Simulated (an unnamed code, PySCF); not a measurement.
Gas-phase reaction R1 + R2 → P1, each structure at its B3LYP-D3(BJ)/def2-TZVP stationary point, reached from a drawn start (curvature not checked).
R1: H2O (SMILES O), charge 0, multiplicity 1.
P1, GeH8O2Sn (SMILES O.[GeH3][O][SnH3]) (charge 0, multiplicity 1):
```xyz
12

O     -0.3868    -0.0095    -0.0408
Ge    -1.8008     0.1699     1.0326
H     -1.4922    -0.4708     2.4014
H     -2.9572    -0.5572     0.3287
H     -2.1134     1.6692     1.2134
Sn     1.4844     0.6323     0.2530
H      1.3373     1.7374     1.5619
H      1.9406     1.4254    -1.1826
H      2.4308    -0.7172     0.6744
O      0.8181    -1.5164    -1.9675
H      0.0900    -1.1729    -1.4179
H      0.6491    -1.1902    -2.8566
```
R2, GeH6OSn (SMILES [GeH3][O][SnH3]) (charge 0, multiplicity 1):
```xyz
9

O      0.3024    -0.7813     0.0000
Ge    -1.4746    -0.8292     0.0000
H     -1.8637    -2.3160     0.0000
H     -2.0143    -0.1183    -1.2606
H     -2.0143    -0.1183     1.2606
Sn     1.5353     0.7611     0.0000
H      0.5861     2.1886     0.0000
H      2.4715     0.6066    -1.4204
H      2.4715     0.6066     1.4204
```

```csv
level,reaction energy (kJ/mol)
HF/def2-SVPD,-18.5
BLYP-D3(BJ)/def2-TZVPPD,-29.9
BLYP-D4/def2-TZVPPD,-29.4
revPBE/def2-TZVPPD,-13.7
r2SCAN-D4/def2-TZVPPD,-31.4
B97M-V/def2-TZVPPD,-28.9
B3LYP-D3(BJ)/def2-TZVPPD,-30.7
PBE0-D3(BJ)/def2-TZVPPD,-30.0
M06-2X/def2-TZVPPD,-33.3
CAM-B3LYP-D4/def2-TZVPPD,-31.1
wB97X-V/def2-TZVPPD,-29.1
MP2/def2-SVPD,-37.8
CCSD/def2-SVPD,-35.6
"MP2/CBS(def2-TZVPPD, def2-QZVPPD) + ΔCCSD(T)/def2-TZVPPD",-29.6
```

P less R. No zero-point or thermal terms; no spin–orbit coupling. One arrangement of each flexible species, with no search for the lowest. No counterpoise correction.

Cores are frozen in the correlated methods. In cc and def2 sets filled d and f shells under p-block atoms count as core. CBS(a, b) extrapolates the correlation energy as X⁻³ and adds the Hartree–Fock energy of set b.

Codes used: unnamed code (Gaussian basis) for Hartree–Fock, density functionals and correlated methods; PySCF for M06-2X and the D3/D4 terms. Each number belongs to the level named beside it. Elements past Kr take the def2 small-core potentials, without spin–orbit coupling.

The unnamed code is a first-principles code.
